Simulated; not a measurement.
Results of a calculation; reference values are marked as such.
Charge is removed step by step from the 2p1/2 level of Pa86+, starting from [He] 2s2 2p(1/2: 1, 3/2: 0). Code: a radial shooting solver on a logarithmic mesh with Libxc functionals. Model: Dirac Kohn-Sham, BLYP, spin-unpolarised, spherical densities, finite nucleus; Fermi nuclear charge, rms radius 5.6995 fm.

\begin{tabular}{lrrr}
removed (e) & E - E(0) (eV) & eigenvalue (eV) & E minus straight line (eV) \\ \hline
0 & 0.000 & -30634 & 0.000 \\
0.1 & 3066.0 & -30686 & -23.367 \\
0.2 & 6137.3 & -30738 & -41.534 \\
0.3 & 9213.7 & -30790 & -54.503 \\
0.4 & 12295.4 & -30842 & -62.276 \\
0.5 & 15382.2 & -30894 & -64.855 \\
0.6 & 18474.2 & -30946 & -62.246 \\
0.7 & 21571 & -30998 & -54.451 \\
0.8 & 24674 & -31050 & -41.475 \\
0.9 & 27781 & -31101 & -23.322 \\
1 & 30894 & -31153 & 0.000 \\
\end{tabular}

Removing the whole electron costs 30894 eV by Delta-SCF, against 30634 eV from minus the eigenvalue at the starting occupation. Slater's transition state (half an electron removed) gives 30894 eV. Integrating minus the eigenvalue over the occupation (Janak's theorem) gives 30894 eV. The mean slope of the eigenvalue, de/dn, is 519 eV per electron. Ionisation energy of Pa86+ in the NIST Atomic Spectra Database: 30800 eV (theoretical).

Beside tabulated values, note that spin-unpolarised runs miss the spin-polarisation part of the exchange energy of open shells.

Time and hardware: 11 timed runs behind this took 0.04 to 0.07 s of wall time each (median 0.06 s), on one thread (processor not recorded).
